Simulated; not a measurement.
Reactions of `[AlH2][CH2][SiH3]`.

Calculated with an electronic-structure code (gas phase, PBE0-D4/def2-TZVP geometries, no zero-point term in ΔE). CCSD(T)/CBS is the MP2 limit (def2-TZVPP, def2-QZVPP) plus CCSD(T) − MP2 in def2-TZVPP, frozen cores. This one scheme is used for every species, atoms too. Functionals use def2-TZVPP. No spin–orbit coupling; open shells (•) take unrestricted orbitals. Spin–orbit coupling would lower the free atoms: a little for Al, C, Si. Elements past krypton have def2 core potentials. Bonds to Te are less sure, by a few kJ/mol each and by 10 to 20 or more in all where they break to atoms, as the def2 sets lack core-valence functions. One conformer a species, not always the lowest.

| reaction | MP2/CBS(def2) (kJ/mol) | PBE-D4 (kJ/mol) | CCSD(T)/CBS(def2) (kJ/mol) |
| --- | --- | --- | --- |
| `[AlH2][CH2][SiH3]` + `[SiH3]N[SiH3]` → `[AlH2][N]([SiH3])[SiH3]` + `C[SiH3]` | -100 | -94 | -99 |
| `[AlH2][CH2][SiH3]` + `SSS` → `[SiH3]CSSS` + `[AlH3]` | 52 | 52 | 55 |
| `[AlH2][CH2][SiH3]` + `OC[TeH]` → `[SiH3]OC[TeH]` + `[CH3][AlH2]` | -77 | -63 | -74 |
| `[AlH2][CH2][SiH3]` + `BNC=C` → `BN([SiH3])C=C` + `[CH3][AlH2]` | -24 | -11 | -22 |
| `[AlH2][CH2][SiH3]` + `CCCS` → `CCC[S][AlH2]` + `C[SiH3]` | -109 | -107 | -107 |
| `[AlH2][CH2][SiH3]` + `NCS` → `NC[S][AlH2]` + `C[SiH3]` | -110 | -109 | -107 |
| `[AlH2][CH2][SiH3]` → `[AlH2][SiH3]` + `[CH2]` (triplet) | 508 | 479 | 485 |
| `[AlH2][CH2][SiH3]` → `[CH3][AlH2]` + `[SiH2]` | 268 | 249 | 247 |
| `[AlH2][CH2][SiH3]` → Al• + C• + 7 H• + Si• | 3051 | 3029 | 3067 |
| `[AlH2][CH2][SiH3]` + `BNCC` → `BN([SiH3])CC` + `[CH3][AlH2]` | -26 | -14 | -24 |

Largest T1 diagnostic: 0.018, for Al•.

Wall times of runs on species here (3 to 15 atoms): PBE-D4/def2-TZVPP single point (21 runs), 0.3 to 6 s each on 2 to 4 threads, plus one NVIDIA H100 GPU for one of the runs; PBE0-D4/def2-TZVP vibrational analysis (17 runs), 0.9 s to 7.2 min each on 2 to 4 threads, plus one NVIDIA H100 GPU for one of the runs. They ran on various AMD EPYC, Arm Neoverse and Intel Xeon processors (where recorded). Some hosts and some GPUs were shared, so the times are rough. The program was a development build.
